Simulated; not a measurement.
Program: an electronic-structure code. Geometries: PBE0-D4/def2-TZVP. ΔE: electronic, gas phase. CCSD(T)/CBS is the MP2 limit (def2-TZVPP, def2-QZVPP) plus CCSD(T) − MP2 in def2-TZVPP, frozen cores. This one scheme is used for every species. DFT in def2-TZVPP. One conformer a species, not always the lowest.

Reaction (ligand exchange at the Si–C bond): `BC[SiH2]S[SiH3]` + NH₃ → `N[SiH2]S[SiH3]` + `BC`

```json
{"level": "PBE-D4", "ΔE (kJ/mol)": "-27.0"}
{"level": "ωB97M-V", "ΔE (kJ/mol)": "-36.0"}
{"level": "B2PLYP", "ΔE (kJ/mol)": "-46.9"}
{"level": "HF/def2-TZVPP", "ΔE (kJ/mol)": "-68.4"}
{"level": "CCSD(T)/def2-TZVPP", "ΔE (kJ/mol)": "-34.9"}
{"level": "MP2/def2-QZVPP", "ΔE (kJ/mol)": "-34.1"}
{"level": "MP2/CBS(def2)", "ΔE (kJ/mol)": "-34.0"}
{"level": "CCSD/CBS(def2)", "ΔE (kJ/mol)": "-40.7"}
```

**Question.** What does CCSD(T)/CBS give? (An estimate is asked.)

**Answer.** The program gave: -35.4 kJ/mol. The listed levels differ from it by 8.4, -0.6, -11.5, -33.0, 0.5, 1.3, 1.4, -5.3 kJ/mol.

Largest T1 diagnostic among the species: 0.012.

In def2-TZVPP, CCSD(T) changes the Hartree–Fock value by +33.5 kJ/mol (the triples alone add +5.3 kJ/mol) and MP2 changes it by +34.9 kJ/mol. The D4 term adds +13.7 kJ/mol with B3LYP and +7.6 kJ/mol with PBE0; it sums over pairs of atoms, weighted by their polarisabilities, and B3LYP, whose exchange is more repulsive, gets the larger term.

B3LYP here is the variant with VWN-RPA as its local correlation; programs differ in this.

CCSD(T)/CBS has its own doubt, a few kJ/mol and more with outer-core shells, so smaller differences from it don't rank the levels.

Wall times of runs on species here (4 to 14 atoms): PBE-D4/def2-TZVPP single point (4 runs), 1.1 to 4.3 s each; CCSD(T)/def2-TZVPP single point (4 runs), 1.6 s to 17 min each. They ran on 2 to 4 threads of AMD EPYC 7R13 or Arm Neoverse V1 (where recorded). Some hosts were shared, and the program was a development build.
